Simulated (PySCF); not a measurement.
# Computed properties of Al(F)(NCO)(OH) (CHAlFNO₂), SMILES O=C=[N][Al]([OH])[F]

Al(F)(NCO)(OH) (CHAlFNO₂), SMILES C(=O)=[N][Al]([F])[OH]. Coordinates come from a B3LYP-D3(BJ)/def2-SVP optimisation. The structure was generated by enumeration; whether it is a known compound was not checked. Other conformers were not sampled. All values are computed for the isolated molecule unless a solvent is named; none is compared with measurement here.

**Structure.** The optimised structure has Cs symmetry. All 15 harmonic modes at B3LYP-D3(BJ)/def2-SVP (PySCF) are real, so it is a minimum. With heavy atoms numbered as in [Al:1]([F:2])([N:3]=[C:4]=[O:5])[OH:6], the shortest bond between them is C4–O5 at 1.171 Å and the longest Al1–N3 at 1.763 Å.

**Vibrations.** The strongest infrared lines (harmonic, unscaled, degenerate partners summed) lie at 2432 cm⁻¹ (1341 km/mol, C 70 %, N 18 %, O 12 %), 560 cm⁻¹ (236 km/mol, H 39 %, O 20 %, Al 17 %, F 15 %), 847 cm⁻¹ (182 km/mol, Al 42 %, F 30 %, O 26 %). The softest mode is at 66 cm⁻¹ and the zero-point energy is 19.0 kcal/mol.

**Electronic structure.** PBE0/def2-TZVP (PySCF) places the frontier levels at -8.99 and -0.94 eV, a gap of 8.05 eV, and gives a dipole moment of 2.15 D and a mean polarisability of 42.0 bohr³. PBE/def2-TZVP (PySCF) at the same geometry gives -7.53 and -1.80 eV, so its gap is 2.32 eV narrower. An orbital gap is neither the optical nor the fundamental gap.

**Excitations.** TDDFT-CAM-B3LYP/def2-SVPD (PySCF) has S1 at 6.80 eV (182 nm, f = 0.000, dark); the most intense of the 10 singlets computed lies at 8.01 eV (f = 0.06). T1 (TDA) is at 6.42 eV. TDDFT-PBE/def2-SVPD (PySCF) puts S1 at 5.77 eV. No vertical singlet excitation falls in the visible range (under 3.1 eV).

**NMR.** GIAO shifts at B3LYP/pcSseg-1 (PySCF) (non-relativistic, atoms alike by connectivity averaged): ¹³C at 128.5 ppm against TMS; ¹H at 2.2 ppm against TMS; ¹⁹F at -208.3 ppm against CFCl3.
